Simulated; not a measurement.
Values are calculated unless marked as measured or tabulated.
Problem. U2+, 90 electrons, occupied as [Rn] 5f3 7s1 (not the ground configuration). Code: a radial shooting solver on a logarithmic mesh with Libxc functionals. Model: scalar-relativistic Kohn-Sham, r2SCAN, spin-unpolarised, spherical densities, finite nucleus; meta-GGA in the generalised Kohn-Sham scheme; Fermi nuclear charge, rms radius 5.8571 fm. Some entries of the table are withheld. Estimate them.

| orbital | occ. | eigenvalue (hartree) | r(max) (bohr) | <r> (bohr) |
|---|---|---|---|---|
| 1s | 2 | -4265.335 | (1) | (2) |
| 2s | 2 | -799.3436 | 0.04830 | 0.05732 |
| 2p | 6 | -664.5306 | 0.04127 | 0.05340 |
| 3s | 2 | -202.7815 | 0.1366 | (3) |
| 3p | 6 | -165.2145 | 0.1394 | 0.1520 |
| 3d | 10 | -132.4414 | 0.1141 | 0.1384 |
| 4s | 2 | -52.39746 | 0.3044 | 0.3202 |
| 4p | 6 | -40.07955 | (4) | 0.3445 |
| 4d | 10 | -27.58446 | 0.3283 | 0.3578 |
| 4f | 14 | -14.36199 | 0.2861 | 0.3547 |
| 5s | 2 | -12.09654 | 0.6344 | 0.6691 |
| 5p | 6 | (5) | 0.7037 | 0.7521 |
| 5d | 10 | -4.24739 | 0.7956 | 0.8839 |
| 6s | 2 | -2.33809 | (6) | 1.476 |
| 6p | 6 | -1.41354 | 1.609 | 1.795 |
| 5f | 3 | -0.64453 | 1.058 | 1.434 |
| 7s | 1 | -0.56505 | 3.241 | 3.533 |

Solution. 
(1) 1s r(max) (bohr): 0.008129
(2) 1s <r> (bohr): 0.01366
(3) 3s <r> (bohr): 0.1478
(4) 4p r(max) (bohr): 0.3251
(5) 5p eigenvalue (hartree): -8.30065
(6) 6s r(max) (bohr): 1.355

Timing: the run behind this needed 0.2 s of wall time on one thread (processor not recorded).
